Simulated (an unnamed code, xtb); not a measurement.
One start relaxed at several levels (xtb for GFN2-xTB, else the unnamed code in def2-TZVP; the unnamed code runs unrestricted): C2H6ClGe (intended: SMILES [CH3][Ge]([CH3])[Cl]), torsions set: C1-Ge2-C3-H8 = 90 deg, H5-C1-Ge2-C3 = 120 deg.

```xyz
10

C      0.4322    -1.3149     0.9695
Ge    -0.6273     0.4442     0.7231
C      0.1232     1.3869    -0.9537
Cl    -2.5450    -0.2809     0.0115
H      0.9463    -1.3418     1.9238
H      1.1607    -1.3771     0.1684
H     -0.2623    -2.1454     0.9088
H     -0.4376     1.0491    -1.8196
H      0.0421     2.4665    -0.8765
H      1.1677     1.1138    -1.0555
```
Charge 0, spin multiplicity 2.

Bonds are judged by distance (1.2 times the sum of covalent radii, 1.32 for bridging hydrogen, 1.5 where pieces are held stiffly; atoms across a flat four-ring of two O, N, S or halogen bridges, and doubly bridged s-block atoms, are not joined).

The multiplicity alone is fixed; the levels may sit in different spatial states.

| level | first stationary point | lowering from it (kcal/mol) | final structure | point group | Cl–Ge bonds (Å) | C–Ge bonds (Å) | C–H bonds (Å) | lowest mode (cm⁻¹) | rough cost (core-s, shared machine) |
|---|---|---|---|---|---|---|---|---|---|
| GFN2-xTB | minimum | 0.0 | same bonds | Cs | 2.168 | 2.055 | 1.084 to 1.086 | 85 | - |
| PBE | minimum | 0.0 | same bonds | Cs | 2.206 | 1.985 | 1.096 to 1.100 | 105 | 400 |
| PBE0 | minimum | 0.0 | same bonds | Cs | [?] | [?] | [?] | [?] | 900 |

Estimate the withheld PBE0 entries.


- PBE0, Cl–Ge bonds (Å): 2.182
- PBE0, C–Ge bonds (Å): 1.962
- PBE0, C–H bonds (Å): 1.089 to 1.093
- PBE0, lowest mode (cm⁻¹): 113

GFN2-xTB: This xTB method has no spin polarisation; the multiplicity only sets the occupations.
PBE, PBE0: At the end point <S²> = 0.75.
